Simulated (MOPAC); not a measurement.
MOPAC input (PM7):

```
PM7 PRECISE GNORM=0.05 LET XYZ UHF MS=0.5 GEO-OK AUX(PRECISION=9) THREADS=1
H4N

N     0.17179300 1    0.21719800 1    0.17938500 1
H    -0.29166900 1   -0.45401300 1    0.77957200 1
H    -0.53335700 1    0.68929400 1   -0.37327700 1
H     0.78301800 1   -0.28839200 1   -0.45016000 1
H    -1.16054000 1   -1.46727600 1   -1.21183100 1
```

From the output:

```
                                                       MOPAC v23.2.5 Linux

          FINAL HEAT OF FORMATION =         47.39692 KCAL/MOL =     198.30873 KJ/MOL

          COSMO AREA              =         61.15 SQUARE ANGSTROMS
          COSMO VOLUME            =         40.33 CUBIC ANGSTROMS

          GRADIENT NORM           =          0.02624          =       0.01174 PER ATOM
          IONIZATION POTENTIAL    =          9.980635 EV
          ALPHA SOMO LUMO (EV)    =         -9.981  4.548
          BETA  SOMO LUMO (EV)    =        -10.189  2.471
          NO. OF ALPHA ELECTRONS  =          5
          NO. OF BETA  ELECTRONS  =          4
          MOLECULAR WEIGHT        =         18.0383         POINT GROUP:  C3v

          MOLECULAR DIMENSIONS (Angstroms)

            Atom       Atom       Distance
            H     5    N     1     2.47279
            H     2    H     3     1.63226
            H     4    H     2     1.41357

          SCF CALCULATIONS        =         15

   ATOM   CHEMICAL          X               Y               Z
  NUMBER   SYMBOL      (ANGSTROMS)     (ANGSTROMS)     (ANGSTROMS)

     1       N          0.15903061  *   0.20106850  *   0.16605431  *
     2       H         -0.28493941  *  -0.44503539  *   0.78048157  *
     3       H         -0.52525383  *   0.69181521  *  -0.36585814  *
     4       H          0.78368703  *  -0.28032538  *  -0.44229254  *
     5       H         -1.12846542  *  -1.42671297  *  -1.17833198  *

                             CARTESIAN COORDINATES

   1    N        0.159030608     0.201068495     0.166054307
   2    H       -0.284939414    -0.445035388     0.780481570
   3    H       -0.525253831     0.691815212    -0.365858139
   4    H        0.783687033    -0.280325376    -0.442292537
   5    H       -1.128465423    -1.426712968    -1.178331983

           Empirical Formula: H4 N  =     5 atoms

      MOLECULAR POINT GROUP   :   C3v

          ALPHA EIGENVALUES
 -35.83192 -16.25168 -16.25144 -11.81174  -9.98063   4.54811   6.95410   6.95435

           BETA EIGENVALUES
 -35.79077 -16.24590 -16.24566 -10.18873   2.47144   4.61917   6.95016   6.95041

              NET ATOMIC CHARGES AND DIPOLE CONTRIBUTIONS

  ATOM NO.   TYPE          CHARGE      No. of ELECS.   s-Pop       p-Pop
    1          N          -0.722957        5.7230     1.61358     4.10938
    2          H           0.242985        0.7570     0.75701
    3          H           0.242984        0.7570     0.75702
    4          H           0.242983        0.7570     0.75702
    5          H          -0.005995        1.0060     1.00600
 DIPOLE           X         Y         Z       TOTAL
 POINT-CHG.    -0.551    -0.696    -0.575     1.058
 HYBRID        -0.551    -0.697    -0.575     1.058
 SUM           -1.102    -1.393    -1.150     2.116

          ATOMIC ORBITAL ELECTRON POPULATIONS

     Atom    s        px        py        pz
    1  N   1.61358   1.33633   1.42353   1.34951
    2  H   0.75701
    3  H   0.75702
    4  H   0.75702
    5  H   1.00600

                    (SZ)    =    0.500000
                    (S**2)  =    0.750076

          ATOMIC ORBITAL SPIN POPULATIONS

    Atom   Total    s     px     py     pz
         Atomic
    1  N  0.0152 -0.001  0.005  0.007  0.005
    2  H -0.0021 -0.002
    3  H -0.0021 -0.002
    4  H -0.0021 -0.002
    5  H  0.9911  0.991

 **********************
 *                    *
 * JOB ENDED NORMALLY *
 *                    *
 **********************

 == MOPAC DONE ==
```

The geometry given is a B3LYP-D3(BJ)/def2-TZVP minimum.
